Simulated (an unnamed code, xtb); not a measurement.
**Two structures of C2H3MgNaO**

Structure a is `C=C[O][Mg][Na]`, a singlet and structure b is a singlet given by its coordinates. Both are isolated molecules in the gas phase, relaxed with BLYP-D3(BJ)/def2-SVP; the shapes shown needn't be the lowest conformers.

a (Å):

```xyz
8

C    -1.0717    1.3827    0.7735
C    -0.3457    0.4332    1.4149
Mg    0.9506   -2.0112   -0.1383
Na    2.1252   -4.2502   -1.6391
O     0.2412   -0.6320    0.8640
H    -1.2402    1.3421   -0.3138
H    -1.5071    2.2169    1.3412
H    -0.2041    0.5193    2.5158
```

b (Å):

```yaml
atoms:
  - { symbol: C, position_ang: [-1.9651, 0.5093, 1.0855] }
  - { symbol: C, position_ang: [-2.3916, 0.5123, -0.2277] }
  - { symbol: Mg, position_ang: [-0.6741, -0.8567, -0.3151] }
  - { symbol: Na, position_ang: [-3.5062, -1.3837, 0.8860] }
  - { symbol: O, position_ang: [-1.4474, -0.6467, 1.6081] }
  - { symbol: H, position_ang: [-1.9675, 1.3815, 1.7836] }
  - { symbol: H, position_ang: [-2.7603, 1.4676, -0.6422] }
  - { symbol: H, position_ang: [0.6365, -1.6980, -1.0288] }
```

Close contacts (Å): C1–C2 1.38, C1–Mg3 2.34, C1–Na4 2.45, C1–O5 1.37, C2–Mg3 2.20, C2–Na4 2.47, Mg3–Na4 3.12, Mg3–O5 2.08, Na4–O5 2.30, C1–H6 1.12, C2–H7 1.10, Mg3–H8 1.71.

Q: Which of the two would you expect CCSD(T)/def2-SVP + ΔMP2/def2-TZVPP electronic energies to favour?

A: Structure a; the calculation gives E(b) − E(a) = +0.420 eV.

The same difference at several levels:

```csv
level,geometry,E(b) − E(a) (eV),departure from the last row (eV),"job, with rough time for the two"
BLYP-D3(BJ)/def2-SVP,BLYP-D3(BJ)/def2-SVP,+0.597,+0.177,"optimisation, 79 s"
HF/def2-SVP,BLYP-D3(BJ)/def2-SVP,+0.995,+0.575,part of the CCSD(T) run
MP2/def2-SVP,BLYP-D3(BJ)/def2-SVP,+0.481,+0.062,part of the CCSD(T) run
CCSD(T)/def2-SVP,BLYP-D3(BJ)/def2-SVP,+0.652,+0.233,single point
CCSD(T)/def2-SVP + ΔMP2/def2-TZVPP,BLYP-D3(BJ)/def2-SVP,+0.420,,"single point, 87 s"
```

None of the levels shown reverses the order. The largest departure from CCSD(T)/def2-SVP + ΔMP2/def2-TZVPP is that of HF/def2-SVP, 0.575 eV. Levels run at GFN2-xTB geometries aren't shown. The last row adds to CCSD(T) the change of the MP2 difference between the two basis sets, here −0.233 eV, a large step that makes the value less sure.

With harmonic frequencies from BLYP-D3(BJ)/def2-SVP (ideal gas, rigid rotor, one conformer each, 298.15 K, 1 atm): on the last row, ΔE + ΔZPE = +0.263 eV. A mode under 50 cm⁻¹ makes harmonic enthalpies and free energies unreliable, so none is given.

The correlated steps freeze 5 core orbitals; the last core shell of Mg and Na is correlated, in a basis made for valence electrons. Codes used: unnamed code; the last row on 1 thread of Intel(R) Xeon(R) Processor @ 2.50GHz (Skylake/Cascade Lake) on a shared host.

Cost: 14 timed runs behind this (inputs of 8 atoms), on one thread of Intel Xeon at 2.5 GHz (Skylake/Cascade Lake). The machines were shared with other jobs. The unnamed code was a development build.
